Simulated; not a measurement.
Results of a calculation; reference values are marked as such.
La15+, 42 electrons, occupied as [Kr] 4d6 (the NIST ground configuration). Level of theory: scalar-relativistic Kohn-Sham, PBE, spin-polarised, spherical densities, finite nucleus; open shells are filled with parallel spins first (spin-orbit coupling, left out, can overturn this in heavy ions); Fermi nuclear charge, rms radius 4.855 fm (a radial shooting solver on a logarithmic mesh with Libxc functionals).

X-ray form factor f0, the Fourier transform of the density (f0(0) = 42):

| sin(theta)/lambda (1/angstrom) | f0 (electrons) |
|---|---|
| 0.05 | 41.838 |
| 0.1 | 41.358 |
| 0.15 | 40.581 |
| 0.2 | 39.539 |
| 0.25 | 38.273 |
| 0.3 | 36.830 |
| 0.4 | 33.616 |
| 0.5 | 30.284 |
| 0.6 | 27.139 |
| 0.8 | 22.046 |
| 1 | 18.603 |
| 1.25 | 15.700 |
| 1.5 | 13.380 |
| 2 | 9.440 |

Cost: the run behind this took 0.25 s on one thread (processor not recorded).
